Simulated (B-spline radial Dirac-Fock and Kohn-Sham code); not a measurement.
**Kohn-Sham estimates against Dirac-Fock for the levels of Fr²⁹⁺**

System: francium as Fr²⁹⁺, [Kr] 4d10 4f12.

The density-functional columns are spherical, spin-unpolarised Dirac-Kohn-Sham results without Breit or QED terms: −ε is minus the orbital energy of the initial state and ΔSCF the difference of two total energies. The reference in the last column comes from Dirac-Fock (average of configuration) total-energy differences with a finite nucleus, the Breit interaction including its frequency dependence, and self-energy and vacuum-polarisation corrections. All numbers are from an atomic code on a B-spline grid, in eV; a selection of levels is shown. The Kohn-Sham columns are given as differences from the reference. For the 1s level of heavy atoms much of the gap between ΔSCF and the reference is the Breit and QED part, -605.2 eV here; for other levels the error of the functional can be larger.

| level | LDA −ε − DF | LDA ΔSCF − DF | Dirac-Fock |
| --- | --- | --- | --- |
| K | -122.8 | +598.3 | 102033.6 |
| L1 | -195.2 | -45.0 | 19533.7 |
| L2 | -130.8 | +60.3 | 18797.0 |
| L3 | -161.3 | -5.0 | 15919.3 |
| M1 | -119.1 | -63.7 | 5525.5 |
| M2 | -97.0 | -38.1 | 5195.1 |
| M3 | -97.4 | -44.3 | 4533.2 |
| M4 | -74.4 | -12.9 | 4006.3 |
| M5 | -76.8 | -17.3 | 3870.3 |
| N1 | -67.1 | -36.8 | 1983.2 |
| N2 | -57.5 | -27.2 | 1836.0 |
| N3 | -56.9 | -28.4 | 1660.3 |
| N4 | -42.7 | -14.0 | 1422.2 |
| N5 | -42.8 | -14.7 | 1388.7 |
| N6,7 | -27.9 | +1.1 | 1077.2 |

Values without a named source are computed, but for edge energies of neutral atoms, which are taken from tables.
